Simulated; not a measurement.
An input meant for (HBe-mu-H)2 (Be2H4) (charge 0, singlet).

```yaml
crystal:
  periodic: [false, false, false]
  atoms:
    - {symbol: Be, position_ang: [-0.458084, 0.893730, 0.084094]}
    - {symbol: H, position_ang: [-1.064177, 2.083149, 0.199925]}
    - {symbol: H, position_ang: [-0.966664, -0.502425, 0.082388]}
    - {symbol: Be, position_ang: [0.457922, -0.893655, -0.085592]}
    - {symbol: H, position_ang: [1.064673, -2.083348, -0.195024]}
    - {symbol: H, position_ang: [0.966329, 0.502549, -0.085792]}
basis:
  gaussian: {orbitals: def2-mTZVPP, fitting: {mean_field: def2-universal-jkfit}}
total_charge: 4
hamiltonian: {xc: {name: r2SCANh}, pseudopotentials: {relativity: scalar}}
scf: {omitted_lower_state_checks: [starts]}
```

```sh
$ dft run in.yaml --threads 4 --pin off --events-out ev --progress --plain --max-ram 3916MiB
```

It prints (some lines left out):

```
Functional definition: r2SCANh
174 factors; integrals over basis functions are off by at most 3.8e-1 eV
mean field evaluation 1: about -770.1790 eV, gradient 2.1e1 eV
mean field evaluation 2: about -765.9424 eV, gradient 3.2e1 eV
mean field evaluation 4: about -771.6910 eV, gradient 1.8e1 eV
mean field evaluation 8: about -771.4810 eV, gradient 1.9e1 eV
mean field evaluation 16: about -775.2495 eV, gradient 4.5e-4 eV
mean field -775.24953041 eV, -28.4898947596 hartree, gradient 1.6e-5 eV, S^2 0.000000; 0 other end points of the search recorded, 0 dependent functions left out
reference -775.24956106 eV, -28.4898958860 hartree; 4, 4 occupied and 38, 38 virtual orbitals, 174 factors
Total energy: -775.24956106 eV, -28.4898958860 hartree
Relativity: scalar
Checks for a lower state left out: starts
```

In this input the charge is far from what the species holds (4 typed, 0 meant). The calculation finished and met its thresholds. The result belongs to that input, not to the species as meant.

Time and hardware: the run behind this (6 atoms in its input) took 0.5 s (wall time) on 4 threads of Arm Neoverse V2. The host was shared with other jobs. The program was a development build.
